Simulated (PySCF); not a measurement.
C6H8, triplet, at a GFN2-xTB geometry (a higher spin typed on purpose: for a closed-shell molecule this is an excited state). Base run: HF/3-21G (PySCF).

Input for PySCF:
```python
from pyscf import gto, scf

mol = gto.M(
    atom='''
C     0.29204972   -1.33373480    0.37611126
C     1.38596674   -0.46486984    0.08158482
C     1.16947575    0.83789033   -0.27190093
C    -0.15697248    1.35345216   -0.38617111
C    -1.29335822    0.41863186   -0.41164593
C    -1.04697997   -0.76025336    0.58594219
H     0.42643304   -2.40151465    0.33826598
H     2.38896484   -0.86311532    0.11710703
H     2.00163683    1.50401583   -0.44409629
H    -0.32770576    2.41592597   -0.34561868
H    -1.39716864   -0.04195927   -1.40249004
H    -2.23303014    0.92384547   -0.17885317
H    -1.82763550   -1.51658489    0.48127050
H    -1.13258388   -0.32731124    1.59089290
''',
    basis='3-21g',
    spin=2,
    verbose=4,
)

mf = scf.UHF(mol)
mf.kernel()
mf.analyze()
```

The base run was repeated with changes; each row names its change, and settings that it needs were set with it.

```csv
change,ΔE vs base (µEh),fitting functions,dipole (D)
base,0.0,-,0.29
only_dfj = on; auxbasis = def2-universal-jfit,-574,382,0.29
auxbasis = cc-pvtz-ri,140,726,0.29
auxbasis = even-tempered beta=3.0,-4673,254,0.29
auxbasis = cc-pvdz-jkfit,329,604,0.29
"exchange = seminumerical (SGX) (with mf = sgx.sgx_fit(mf, auxbasis='def2-universal-jfit'); with mf.with_df.dfj = True)",-559,382,0.29
auxbasis = even-tempered beta=1.6,-1370,562,0.29
auxbasis = autoaux,-1752,494,0.29
auxbasis = even-tempered beta=2.0,-1834,394,0.29
auxbasis = def2-svp-ri,-2474,400,0.29
```

A fitting set is made for a task (jfit for Coulomb, jkfit for Coulomb and exchange, ri for correlation) and for a family of orbital bases.

Open shells are given as the SCF converged; they aren't shown to be the lowest states, and a large step between rows can be another state.
